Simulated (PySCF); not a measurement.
C₄H₁₃NO₃Sn, SMILES [O]([Sn]([NH2])([OH])[O]CC)CC, GFN2-xTB optimised geometry.

```
22

C     -2.96     1.07     0.36
C     -1.79     1.56    -0.48
O     -0.54     1.13     0.00
Sn     0.07    -0.76     0.00
N     -0.71    -1.81    -1.53
O     -0.53    -1.65     1.63
O      2.04    -0.76     0.00
C      2.88     0.37    -0.03
C      2.76     1.24     1.21
H     -3.89     1.50    -0.02
H     -2.82     1.36     1.40
H     -3.02    -0.01     0.31
H     -1.73     2.65    -0.44
H     -1.93     1.26    -1.52
H      0.03    -2.13    -2.15
H     -1.15    -2.65    -1.16
H     -0.07    -1.37     2.42
H      3.89    -0.04    -0.11
H      2.68     0.98    -0.92
H      2.96     0.65     2.10
H      1.75     1.64     1.28
H      3.47     2.06     1.16
```

Density from PBE0/def2-SVP, def2 effective core potentials past Kr run with PySCF 2.14.0 at that geometry. The core electrons that the potentials of Sn replace are not part of the density.

Minimum of the electron density along straight lines between bonded atoms, close to the bond critical point (lines longer than 1.1 times the sum of covalent radii, or with two minima, are not listed):

```tsv
bond	length / Å	ρ at the minimum / e bohr⁻³	∇²ρ there / e bohr⁻⁵	position (fraction from the first atom)
C1–C2	1.518	0.251	-0.59	0.50
C2–O3	1.405	0.256	-0.35	0.34
O3–Sn4	1.981	0.107	0.57	0.49
Sn4–N5	2.020	0.114	0.41	0.51
Sn4–O6	1.948	0.114	0.65	0.51
Sn4–O7	1.973	0.108	0.58	0.51
O7–C8	1.406	0.255	-0.35	0.66
C8–C9	1.519	0.251	-0.59	0.51
C1–H10	1.086	0.276	-1.01	0.62
C1–H11	1.086	0.277	-1.02	0.63
C1–H12	1.088	0.275	-1.00	0.62
C2–H13	1.096	0.281	-1.05	0.63
C2–H14	1.095	0.282	-1.06	0.63
N5–H15	1.017	0.326	-1.49	0.77
N5–H16	1.017	0.327	-1.50	0.77
O6–H17	0.958	0.354	-2.31	0.81
C8–H18	1.096	0.281	-1.06	0.63
C8–H19	1.095	0.281	-1.05	0.63
C9–H20	1.087	0.276	-1.01	0.62
C9–H21	1.090	0.276	-1.01	0.63
C9–H22	1.087	0.275	-1.00	0.62
```
